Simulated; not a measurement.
Reactions of C$_{4}$H$_{7}$Br (`CC(C)=CBr`).

Computed with an electronic-structure code on PBE0-D4/def2-TZVP structures; ΔE is electronic, products minus reactants. CCSD(T)/CBS adds triple-zeta CCSD(T) − MP2 to the extrapolated MP2 energy (def2 sets, frozen cores). This one scheme is used for every species, atoms too. Double bonds are as drawn, so ΔE can hold a change between cis and trans. Functionals use def2-TZVPP. No spin–orbit coupling; open shells (•) take unrestricted orbitals. Spin–orbit coupling would lower the free atoms: a little for C; clearly for Br. For Br outer-core shells are correlated without core-valence functions, so the limit isn't a true one: a few kJ/mol of doubt a bond, and 10 to 20 or more in all where bonds break to atoms. Scalar relativity is left out up to krypton. Each species was taken in one conformer, which may not be the lowest.

```
                               reaction  CCSD(T)/CBS(def2) (eV)
     `CC(C)=CBr` + H₂ → `C=C(C)C` + HBr                   -0.70
              `CC(C)=CBr` → `CC/C=C\Br`                    0.15
        `CC(C)=CBr` → Br• + 4 C• + 7 H•                   48.87
`CC(C)=CBr` + H₂O → `C/C(O)=C/Br` + CH₄                       ?
  `CC(C)=CBr` + HCl → `CC(C)=CCl` + HBr                    0.07
`CC(C)=CBr` + H–F → `C/C(F)=C/Br` + CH₄                       ?
            `CC(C)=CBr` → `C/C=C(\C)Br`                    0.03
```

Problem. Fill in the missing values. (An estimate is asked.)

Solution. The calculation gave: `CC(C)=CBr` + H₂O → `C/C(O)=C/Br` + CH₄: +0.12 eV; `CC(C)=CBr` + H–F → `C/C(F)=C/Br` + CH₄: +0.45 eV.

Largest T1 diagnostic: 0.011, for `C/C(O)=C/Br`.

Wall times of runs on species here (2 to 12 atoms): PBE0-D4/def2-TZVPP single point (13 runs), 0.05 to 7.5 s each; PBE0-D4/def2-TZVP vibrational analysis (10 runs), 0.15 s to 7.5 min each; PBE0-D4/def2-TZVP relaxation (13 runs), 0.15 to 56 s each; CCSD(T)/def2-TZVPP single point (13 runs), 0.1 s to 7.5 min each. They ran on 2 to 4 threads of various AMD EPYC, Arm Neoverse and Intel Xeon processors (where recorded). Some hosts were shared with other jobs. The program was a development build.
